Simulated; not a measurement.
## Cost against result

The pair of CH$_{2}$O (SMILES C=O, atoms 1–4) and SiH$_{4}$O (SMILES [SiH3]O, atoms 5–10), both closed shells, in one local arrangement (a lower one may exist), relaxed at PBE0-D4/def2-TZVP:

```
10
angstrom
C 0.3353 0.0631 -2.3652
O -0.4215 0.6174 -1.6210
H 1.0915 -0.6565 -1.9970
H 0.3126 0.2454 -3.4564
Si -0.1879 -0.0093 1.1594
O 0.0786 -0.4809 2.7248
H 0.0180 1.4557 1.0217
H 0.8233 -0.7729 0.3904
H -1.5690 -0.3655 0.7434
H -0.4809 -0.0964 3.3999
```

Interaction energies are counterpoise-corrected; the time is that of the whole pair.

Program: an electronic-structure code. Basis: as named in each row. Cores are frozen in the correlated methods. B3LYP uses VWN-RPA correlation. Extrapolation: Hartree–Fock as exp(−7.88 √X), correlation as X^−2.97.

Times are rough, for one single point on 4 threads of a shared host (Arm Neoverse V2).

The estimate by CCSD(T) at an estimated basis limit (MP2 extrapolated from triple and quadruple zeta, plus CCSD(T) − MP2 in triple zeta) is -13.7 kJ/mol.

```tsv
method	basis	time (s)	interaction energy (kJ/mol)	method less estimate
HF	STO-3G	under 1	10.6	24.3
PBE-D4	STO-3G	under 1	1.8	15.5
SPW92	def2-SVP	under 1	-22.7	-9.0
B3LYP-D4	6-31G	under 1	-12.2	1.5
PBE0-D4	def2-SVP	under 1	-13.1	0.6
PBE-D4	def2-SVP	under 1	-12.8	0.9
PBE-D4	def2-TZVPPD	2	-14.0	-0.3
revPBE-D4	def2-TZVPPD	2	-11.5	2.2
CCSD(T)	def2-SVP	2	-5.8	7.9
BLYP-D4	def2-TZVPPD	2	-11.6	2.0
B3LYP-D4	def2-TZVPPD	3	-12.6	1.1
HSE06-D4	def2-TZVPPD	3	-13.4	0.3
wB97M-V	def2-SVP	3	-13.9	-0.2
PBE0-D4	def2-TZVPPD	3	-13.5	0.1
r2SCAN-D4	def2-TZVPPD	4	-13.9	-0.3
B2PLYP	def2-TZVPPD	6	-8.3	5.4
wB97X-V	def2-TZVPPD	7	-13.5	0.2
B97M-V	def2-TZVPPD	9	-14.3	-0.6
wB97M-V	def2-TZVPPD	9	-14.7	-1.0
MP2	def2-QZVPPD	22	-12.9	0.8
CCSD(T)	def2-TZVPPD	150	-11.7	2.0
```

No T1 diagnostic of these runs exceeds 0.017.
